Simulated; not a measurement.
Program: an electronic-structure code. Geometries: PBE0-D4/def2-TZVP. ΔE: electronic, gas phase. CCSD(T)/CBS adds triple-zeta CCSD(T) − MP2 to the extrapolated MP2 energy (def2 sets, frozen cores). Functionals use def2-TZVPP. B3LYP here is the variant with VWN-RPA as its local correlation; programs differ in this. For Ge outer-core shells are correlated without core-valence functions, which leaves a few kJ/mol of doubt a bond. Scalar relativity is left out up to krypton. Each species was taken in one conformer, which may not be the lowest.

`[BH2][AlH][O]C` + `C[SiH2][O][GeH2][CH3]` → `[BH2][AlH][O][SiH2]C` + `C[O][GeH2][CH3]`  (redistribution)

Is it downhill or uphill in electronic energy at CCSD(T)/CBS, and by how much? (Best estimate.)

The program gave: Downhill: ΔE = -3.4 kcal/mol.

What do these levels give: ωB97M-V, B2PLYP, B3LYP, SCS-MP2/def2-TZVPP, SCS-MP2/def2-QZVPP, MP2/CBS(def2)? (Estimate.)

Computed: ωB97M-V -3.0, B2PLYP -3.5, B3LYP -3.8, SCS-MP2/def2-TZVPP -3.3, SCS-MP2/def2-QZVPP -3.4, MP2/CBS(def2) -3.5 kcal/mol.

Largest T1 diagnostic among the species: 0.012.

In def2-TZVPP, CCSD(T) changes the Hartree–Fock value by +0.9 kcal/mol (the triples alone add +0.2 kcal/mol) and MP2 changes it by +0.8 kcal/mol. The D4 term adds +0.9 kcal/mol with B3LYP and +0.6 kcal/mol with PBE0; it sums over pairs of atoms, weighted by their polarisabilities, and B3LYP, whose exchange is more repulsive, gets the larger term.

Wall times of runs on species here (10 to 15 atoms): PBE0-D4/def2-TZVPP single point (4 runs), 1.9 to 6 s each on 2 to 4 threads, plus one NVIDIA H100 GPU for one of the runs; PBE0-D4/def2-TZVP vibrational analysis (2 runs), 90 s to 2.2 min each on 2 to 4 threads. They ran on various AMD EPYC, Arm Neoverse and Intel Xeon processors. The hosts and some GPUs were shared, so the times are rough. The program was a development build.
